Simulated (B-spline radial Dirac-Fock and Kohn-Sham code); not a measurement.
Electron momentum distribution of Bh⁷⁴⁺: Compton profiles

System: the Bh⁷⁴⁺ ion, [Ar] 3d10 4s2 4p3 (predicted ground configuration).

Input file task.json (cfg lists n, l and occupation; rrms is the nuclear radius in fm):

```json
{"items": [{
  "Z": 107,
  "q": 74,
  "cfg": [[1, 0, 2], [2, 0, 2], [2, 1, 6], [3, 0, 2], [3, 1, 6], [3, 2, 10], [4, 0, 2], [4, 1, 3]],
  "A": 270,
  "rrms": 5.9733,
  "do": ["scatter"],
  "s": [0.0, 0.05, 0.1, 0.15, 0.2, 0.25, 0.3, 0.35, 0.4, 0.45, 0.5, 0.6, 0.7, 0.8, 0.9, 1.0, 1.1, 1.2, 1.4, 1.6, 1.8, 2.0, 2.5, 3.0, 3.5, 4.0, 5.0, 6.0],
  "pz": [0, 0.1, 0.2, 0.3, 0.4, 0.5, 0.6, 0.8, 1.0, 1.2, 1.4, 1.6, 1.8, 2.0, 2.5, 3.0, 4.0, 5.0, 7.0, 10.0, 15.0, 20.0, 30.0, 40.0, 60.0, 100.0],
  "hv_scatter": [1000, 2000, 8047.8, 17479.3, 50000, 200000, 500000, 1000000]
}]}
```

Run with: `python xray_run.py task.json out`

Model: the impulse approximation on relativistic Hartree-Fock (Dirac-Fock) wave functions, averaged over the configuration. Program: a radial B-spline solver. pz is in atomic units of momentum; subshell profiles are per electron, for a selection of subshells; open shells are spread over both j values by their weights.

| pz | J total | J 2p1/2 | J 3p1/2 | J 4p1/2 | J 4p3/2 |
| --- | --- | --- | --- | --- | --- |
| 0 | 0.8913 | 0.00975 | 0.0260 | 0.0481 | 0.0530 |
| 0.6 | 0.8891 | 0.00975 | 0.0260 | 0.0481 | 0.0530 |
| 0.8 | 0.8873 | 0.00975 | 0.0260 | 0.0481 | 0.0530 |
| 1 | 0.8851 | 0.00975 | 0.0260 | 0.0481 | 0.0530 |
| 1.2 | 0.8824 | 0.00975 | 0.0260 | 0.0481 | 0.0530 |
| 1.4 | 0.8792 | 0.00975 | 0.0260 | 0.0481 | 0.0529 |
| 1.6 | 0.8756 | 0.00975 | 0.0260 | 0.0480 | 0.0529 |
| 1.8 | 0.8715 | 0.00975 | 0.0260 | 0.0480 | 0.0528 |
| 2 | 0.8669 | 0.00975 | 0.0260 | 0.0479 | 0.0527 |
| 2.5 | 0.8537 | 0.00975 | 0.0260 | 0.0476 | 0.0522 |
| 3 | 0.8380 | 0.00975 | 0.0260 | 0.0471 | 0.0514 |
| 4 | 0.8003 | 0.00975 | 0.0259 | 0.0454 | 0.0486 |
| 5 | 0.7567 | 0.00974 | 0.0257 | 0.0423 | 0.0439 |
| 7 | 0.6644 | 0.00973 | 0.0249 | 0.0326 | 0.0307 |
| 10 | 0.5465 | 0.00969 | 0.0225 | 0.0161 | 0.0127 |
| 15 | 0.4088 | 0.00950 | 0.0155 | 0.00503 | 0.00597 |
| 20 | 0.2901 | 0.00909 | 0.00832 | 0.00457 | 0.00476 |
| 30 | 0.1397 | 0.00762 | 0.00170 | 0.00140 | 0.000779 |
| 40 | 0.07465 | 0.00574 | 0.000935 | 0.000326 | 0.000470 |
| 60 | 0.02690 | 0.00272 | 0.000743 | 0.000249 | 0.000256 |
| 100 | 0.007132 | 0.000577 | 0.000184 | 6.67e-05 | 2.78e-05 |

J(0) = 0.8913. The 4s1/2 subshell gives the largest part, 17 %.

Mean momentum ⟨p⟩ by subshell (a.u.): 1s1/2 155, 2s1/2 54.9, 2p1/2 70.2, 2p3/2 49.6, 3s1/2 26.7, 3p1/2 31.6, 3p3/2 25.7, 3d3/2 30.5, 3d5/2 29.0, 4s1/2 16.3, 4p1/2 18.3, 4p3/2 16.1.

Values without a named source are computed, but for edge energies of neutral atoms, which are taken from tables.
